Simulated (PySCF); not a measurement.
## Computed vibrations of Lu(CH3)3

Lu(CH3)3 (singlet in the valence; each metal's 4f electrons, 14 of them, lie in its core potential, out of spins and levels). PySCF 2.14.0, RKS PBE, Lu lcecp-1-SVP with ECP60, C def2-SVP, H def2-SVP; non-relativistic Hamiltonian with scalar-relativistic core potentials where named; density fitting; no spin-orbit coupling. Central differences of gradients.

```xyz
13

Lu    0.0000    0.0000    0.0000
C     2.3433   -0.0099    0.0000
H     2.7795    0.5165   -0.8834
H     2.7795    0.5165    0.8834
H     2.7944   -1.0300    0.0000
C    -1.1631    2.0343    0.0000
H    -1.8370    2.1489   -0.8834
H    -1.8370    2.1489    0.8834
H    -0.5052    2.9350    0.0000
C    -1.1802   -2.0244    0.0000
H    -0.9425   -2.6653   -0.8834
H    -0.9425   -2.6653    0.8834
H    -2.2892   -1.9050    0.0000
```

Run from Python with OMP_NUM_THREADS=2. Where DIIS fails, smearing, a level shift and second-order steps follow.
It took 120 s on 2 threads of Arm Neoverse V1, with other jobs on the host.

What are the harmonic wavenumbers and infrared intensities?

Modes are labelled in C3h; negative numbers are unstable modes, those under 60 cm⁻¹ near the noise; a finer grid moves soft modes by up to 10 cm⁻¹.
| cm⁻¹ | km/mol | symmetry |
| --- | --- | --- |
| -70 | – | a'' |
| -54 | – | e'' |
| -54 | – | e'' |
| -47 | – | a'' |
| 95 | 0.2 | e' |
| 95 | 0.2 | e' |
| 336 | 0.0 | a' |
| 352 | 0.0 | e'' |
| 352 | 0.0 | e'' |
| 372 | 161.1 | a'' |
| 390 | 31.3 | e' |
| 390 | 31.3 | e' |
| 425 | 0.0 | a' |
| 488 | 77.5 | e' |
| 488 | 77.5 | e' |
| 1107 | 12.0 | e' |
| 1107 | 12.0 | e' |
| 1110 | 0.0 | a' |
| 1359 | 2.7 | e' |
| 1359 | 2.7 | e' |
| 1359 | 0.0 | a' |
| 1360 | 0.3 | a'' |
| 1363 | 0.0 | e'' |
| 1363 | 0.0 | e'' |
| 2910 | 11.9 | e' |
| 2910 | 11.9 | e' |
| 2912 | 0.0 | a' |
| 2990 | 0.0 | e'' |
| 2990 | 0.0 | e'' |
| 2990 | 58.7 | a'' |
| 3005 | 0.0 | a' |
| 3006 | 26.5 | e' |
| 3006 | 26.5 | e' |

Is this a minimum?

No: 4 unstable; the lowest moves the atoms so:
```
Lu   0.00  0.00 -0.04
C    0.00  0.00  0.15
H    0.04 -0.24  0.03
H   -0.04  0.24  0.03
H    0.00  0.00  0.44
C    0.00  0.00  0.15
H    0.18  0.16  0.03
H   -0.18 -0.16  0.03
H    0.00  0.00  0.44
C    0.00  0.00  0.15
H   -0.23  0.08  0.03
H    0.23 -0.08  0.03
H    0.00  0.00  0.44
```

An lcecp potential fixes the number of 4f electrons, so in runs with it no electron can move into or out of that shell.
